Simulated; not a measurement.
`[CH3][GeH2][O]C=O` + H₂Te → `[CH3][GeH2][TeH]` + `O=CO`  (ligand exchange at a Ge–O bond)

Computed with an electronic-structure code on PBE0-D4/def2-TZVP structures; ΔE is electronic, products minus reactants. CCSD(T)/CBS is the MP2 limit (def2-TZVPP, def2-QZVPP) plus CCSD(T) − MP2 in def2-TZVPP, frozen cores. This one scheme is used for every species. DFT in def2-TZVPP. def2 core potentials past Kr. For Ge, Te outer-core shells are correlated without core-valence functions, which leaves a few kJ/mol of doubt a bond. Scalar relativity is left out up to krypton. Each species was taken in one conformer, which may not be the lowest.

| level | ΔE (kcal/mol) | difference from CCSD(T)/CBS |
| --- | --- | --- |
| LDA (SPW92) | -6.8 | -0.3 |
| BLYP-D4 | -5.5 | 1.0 |
| BHLYP-D4 | -6.0 | 0.5 |
| revPBE | -8.7 | -2.2 |
| r2SCAN | -6.2 | 0.3 |
| RPA@PBE/def2-TZVPP | -3.0 | 3.5 |
| MP2/def2-TZVPP | -6.3 | 0.2 |
| CCSD/def2-TZVPP | -4.5 | 2.0 |
| MP2/def2-QZVPP | -7.4 | -0.9 |
| CCSD/CBS(def2) | -6.5 | 0.0 |
| CCSD(T)/CBS | -6.5 | 0 |

Largest T1 diagnostic among the species: 0.016.

From r2SCAN to r2SCAN0 (25 % exact exchange), in def2-TZVPP and without D4, ΔE moves by −0.9 kcal/mol. Leaving LDA and LC-ωPBE aside and taking each functional with its dispersion term where it has one, the values, not all of them listed here, spread over 5.5 kcal/mol, from HSE06-D4 to B97M-V. LDA lies +1.3 kcal/mol from PBE without D4.

CCSD(T)/CBS has its own doubt, a few kJ/mol and more with outer-core shells, so smaller differences from it don't rank the levels.

Wall-clock times of runs on species here (3 to 11 atoms): HSE06-D4/def2-TZVPP single point, 0.35 s on 2 threads; PBE0-D4/def2-TZVPP single point (4 runs), 0.25 to 3.9 s each on 2 to 4 threads; MP2/def2-QZVPP single point (2 runs), 18 to 33 s each on 4 threads; CCSD(T)/def2-QZVPP single point (2 runs), 3 s to 8 min each on 2 threads. They ran on AMD EPYC or Arm Neoverse V1 (where recorded). Some hosts were shared, and the program was a development build.
